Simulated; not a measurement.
Effect of the nuclear size on the fermium ion Fm3+, [Rn] 5f11. Method: Dirac Kohn-Sham, exchange-only LDA, spin-unpolarised, spherical densities, finite nucleus; open shells are shared between the two j in proportion to 2j + 1; Fermi nuclear charge, rms radius 5.89 fm; computed with a radial shooting solver on a logarithmic mesh with Libxc functionals. The rms radius is varied about that value; shifts are against it.

rms radius (fm)  total energy shift (eV)  density at nucleus (e/bohr^3)  1s1/2 shift (meV)  2s1/2 shift (meV)  5p1/2 shift (meV)  6s1/2 shift (meV)  6p1/2 shift (meV)  5f7/2 shift (meV)  7s1/2 (empty) shift (meV)
5.1849                              -178                      1.323e+07             -67200             -12400              -21.8              -46.0              -3.42               3.48                      -7.57
5.6674                             -56.2                      1.244e+07             -21200              -3900              -6.89              -14.5              -1.08               1.10                      -2.39
5.8852                                 0                      1.212e+07              0.000              0.000              0.000              0.000              0.000              0.000                      0.000
6.4502                               149                      1.137e+07              56100              10300               18.3               38.4               2.87              -2.91                       6.31
7.1858                               349                      1.055e+07             131000              24200               43.0               89.8               6.75              -6.82                       14.8

Slopes of the eigenvalues against <r^2> in GHz/fm^2, as finite differences over the two radii next to the reference (eigenvalue slopes, not the field-shift constants of lines): 1s1/2 1970000, 2s1/2 363000, 5p1/2 642, 6s1/2 1350, 6p1/2 101, 5f7/2 -102, 7s1/2 (empty) 222.

Timing: 5 timed runs behind this took 0.16 to 0.17 s of wall time each (median 0.17 s), on one thread (processor not recorded).
